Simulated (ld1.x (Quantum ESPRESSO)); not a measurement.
# Building the ultrasoft potential for astatine (At) (LDA (PZ), fully relativistic).

```json
{
  "Element": "At",
  "Generator": "ld1.x (Quantum ESPRESSO) 7.5",
  "Type": "ultrasoft",
  "Functional": "LDA (PZ)",
  "Relativity": "fully relativistic",
  "Frozen core": "[Xe] 4f14",
  "Valence charge": "17",
  "Reference configuration": "5d10 6s2 6p3.5 (charge +1.5)",
  "Partial waves": "6s (bound): rcut 1.25, rcutus 1.65 bohr; 6s channel at -1.9 Ry: rcut 1.25, rcutus 1.65 bohr; 6p (bound): rcut 1.70, rcutus 2.05 bohr; 6p channel at 0.15 Ry: rcut 1.70, rcutus 2.05 bohr; 5d (bound): rcut 1.20, rcutus 1.40 bohr; 5d channel at -3.45 Ry: rcut 1.20, rcutus 1.40 bohr",
  "Local potential": "all-electron potential smoothed inside 1.30 bohr (lloc = -1)",
  "Core correction": "Bessel-smoothed model core inside 1.45 bohr",
  "Augmentation charge": "built from norm-conserving waves at rcut, not smoothed further"
}
```

Open shells are filled in proportion to 2j + 1 (rel_dist='average').

Calculated quality:

- Cutoffs needed: 80 Ry and 140 Ry (the cutoffs (Ry, on a coarse ladder) from which the occupation-weighted sum of valence levels, in a spherical-Bessel basis at the reference potential, stays within 10 and 1 mRy of its value at 400 Ry)
- Ghost test: ghost states, extra bound levels that the all-electron valence spectrum of the same l lacks: s at -195.9 eV, p3/2 at -96.8 eV, p1/2 at -69.0 eV; a true bound ghost makes a file unfit for plane-wave use (spherical-Bessel basis up to 400 Ry, 20 bohr box)
- Largest excitation error: -167 meV (all-electron minus pseudo) for 5d9 6s2 6p5, out of 7 test configurations
- Lowest eigenvalue of the overlap operator: 0.28 (p1/2 channel)

Generation and tests took about 2.7 s on one core of a shared server CPU.
